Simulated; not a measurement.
The numbers below are computed, except where a source is named.
Lr XVIII, configuration [Hg] 5f5 6f1 (not the ground configuration). Level of theory: Dirac Kohn-Sham, PBE, spin-unpolarised, spherical densities, finite nucleus; open shells fill j = l - 1/2 first; Fermi nuclear charge, rms radius 5.95 fm (estimated from 0.836 A^(1/3) + 0.57 fm) (a radial shooting solver on a logarithmic mesh with Libxc functionals).

Normalised radial functions P(r) = r R(r) (large component), r in bohr:

```
   r/bohr * 5f5/2 (the largest magnitude, 1.29, reaches the edge; | marks zero)
 0.001572                             *
 0.001816                             *
 0.002097                             *
 0.002442                             *
  0.00282                             *
 0.003256                             *
 0.003761                             *
 0.004378                             *
 0.005056                             *
 0.005839                             *
 0.006744                             *
 0.007851                             *
 0.009067                             *
  0.01047                             *
  0.01209                             *
  0.01397                             *
  0.01626                             *
  0.01878                             *
  0.02169                             *
  0.02504                             *
  0.02916                             *
  0.03367                             |*
  0.03889                             |*
  0.04491                             |*
  0.05228                             | *
  0.06038                             |  *
  0.06973                             |   *
  0.08053                             |    *
  0.09375                             |      *
   0.1083                             |        *
    0.125                             |          *
   0.1444                             |             *
   0.1681                             |              *
   0.1942                             |              *
   0.2242                             |             *
    0.259                             |          *
   0.2991                             |     *
   0.3482                            *|
   0.4021                     *       |
   0.4643             *               |
   0.5363       *                     |
   0.6243   *                         |
    0.721  *                          |
   0.8327    *                        |
   0.9616        *                    |
    1.119              *              |
    1.293                   *         |
    1.493                       *     |
    1.724                          *  |
    2.007                            *|
    2.318                             *
    2.677                             *
    3.092                             *
      3.6                             *
    4.157                             *
    4.801                             *
```

5f5/2: eigenvalue -347.14 eV, 1 radial node at r = 0.343 bohr, <r> = 0.767 bohr, 90 % of the charge inside 1.13 bohr.

Timing: the run behind this took 0.2 s (wall time) on one thread (processor not recorded).
